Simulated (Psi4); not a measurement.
C₄H₁₃OSi₂, charge +1, singlet, geometry from GFN2-xTB (a state made from the parent by changing its charge); HF/STO-3G in Psi4.

Here is a job for Psi4.
```
memory 2 GB

molecule mol {
1 1
C     2.865156   -0.961544    0.611302
Si    1.550357    0.170951   -0.104801
C     1.877782    1.704362   -1.138785
O     0.066051   -0.197591    0.186245
Si   -1.628452   -0.527825    0.441226
C    -2.314003    1.126607    1.048373
C    -2.220179   -1.068525   -1.271296
H     3.310493   -0.531276    1.507837
H     2.447335   -1.930691    0.886081
H     3.677705   -1.130971   -0.093617
H     1.012153    2.367326   -1.155149
H     2.109065    1.442604   -2.170928
H     2.728030    2.269955   -0.760511
H    -1.518450   -1.580937    1.444802
H    -3.357201    1.026805    1.332881
H    -2.263771    1.896535    0.280894
H    -1.777130    1.494056    1.919650
H    -3.264130   -1.365538   -1.238884
H    -2.136214   -0.267938   -2.003601
H    -1.655488   -1.918364   -1.646937
}

set {
  basis sto-3g
  reference rhf
  stability_analysis check
  scf_type pk
}

energy('scf')
print_variables()
```

### Question
Predict the main parts of the log of this Psi4 run.

### Answer

```
   => Loading Basis Set <=

    Name: STO-3G
    Role: ORBITAL
    Keyword: BASIS

         ---------------------------------------------------------
                                   SCF
               by Justin Turney, Rob Parrish, Andy Simmonett
                          and Daniel G. A. Smith
                              RHF Reference
         ---------------------------------------------------------

  ==> Geometry <==

    Molecular point group: c1
    Full point group: C1

    Geometry (in Angstrom), charge = 1, multiplicity = 1:

       Center              X                  Y                   Z               Mass
    ------------   -----------------  -----------------  -----------------  -----------------
         C            2.860017270363    -0.948402671074     0.598709235462    12.000000000000
         SI           1.545218270363     0.184092328926    -0.117393764538    27.976926534650
         C            1.872643270363     1.717503328926    -1.151377764538    12.000000000000
         O            0.060912270363    -0.184449671074     0.173652235462    15.994914619570
         SI          -1.633590729637    -0.514683671074     0.428633235462    27.976926534650
         C           -2.319141729637     1.139748328926     1.035780235462    12.000000000000
         C           -2.225317729637    -1.055383671074    -1.283888764538    12.000000000000
         H            3.305354270363    -0.518134671074     1.495244235462     1.007825032230
         H            2.442196270363    -1.917549671074     0.873488235462     1.007825032230
         H            3.672566270363    -1.117829671074    -0.106209764538     1.007825032230
         H            1.007014270363     2.380467328926    -1.167741764538     1.007825032230
         H            2.103926270363     1.455745328926    -2.183520764538     1.007825032230
         H            2.722891270363     2.283096328926    -0.773103764538     1.007825032230
         H           -1.523588729637    -1.567795671074     1.432209235462     1.007825032230
         H           -3.362339729637     1.039946328926     1.320288235462     1.007825032230
         H           -2.268909729637     1.909676328926     0.268301235462     1.007825032230
         H           -1.782268729637     1.507197328926     1.907057235462     1.007825032230
         H           -3.269268729637    -1.352396671074    -1.251476764538     1.007825032230
[...]
	Sorting File: SO Ints (nn|nn) nbuckets = 1
	Constructing frozen core operators
	Starting first half-transformation.
	Sorting half-transformed integrals.
	First half integral transformation complete.
	Starting second half-transformation.
	Two-electron integral transformation complete.
	Starting first half-transformation.
	Sorting half-transformed integrals.
	First half integral transformation complete.
	Starting second half-transformation.
	Two-electron integral transformation complete.
    Lowest singlet (RHF->RHF) stability eigenvalues:
       A 0.230204         A 0.316104         A 0.336089         A 0.363217
       A 0.398219

    Lowest triplet (RHF->UHF) stability eigenvalues:
       A 0.077986         A 0.198571         A 0.224945         A 0.260855
       A 0.299531

  ==> Post-Iterations <==

    Orbital Energies [Eh]
    ---------------------

    Doubly Occupied:

[...]
    Virtual:

[...]
    Final Occupation by Irrep:
              A
    DOCC [    36 ]
    NA   [    36 ]
    NB   [    36 ]

  @RHF Final Energy:  -802.21594945050754

   => Energetics <=

    Nuclear Repulsion Energy =            453.0356078252203247
    One-Electron Energy =               -1998.9666177036651789
    Two-Electron Energy =                 743.7150604279373738
    Total Energy =                       -802.2159494505075372

Computation Completed

Properties will be evaluated at   0.000000,   0.000000,   0.000000 [a0]

Properties computed using the SCF density matrix

 Multipole Moments:

 ------------------------------------------------------------------------------------
     Multipole            Electronic (a.u.)      Nuclear  (a.u.)        Total (a.u.)
 ------------------------------------------------------------------------------------

 L = 1.  Multiply by 2.5417464519 to convert [e a0] to [Debye]
 Dipole X            :          2.1127720           -0.7088670            1.4039050
 Dipole Y            :         -1.6582895            1.8128502            0.1545607
 Dipole Z            :          1.6411936           -1.7371871           -0.0959935
 Magnitude           :                                                    1.4156458

 ------------------------------------------------------------------------------------

  Variable Map:
  ----------------------------------------------------------------------------
[...]
  Array Variable Map:
  ----------------------------------------------------------------------------
[...]
[...]
```
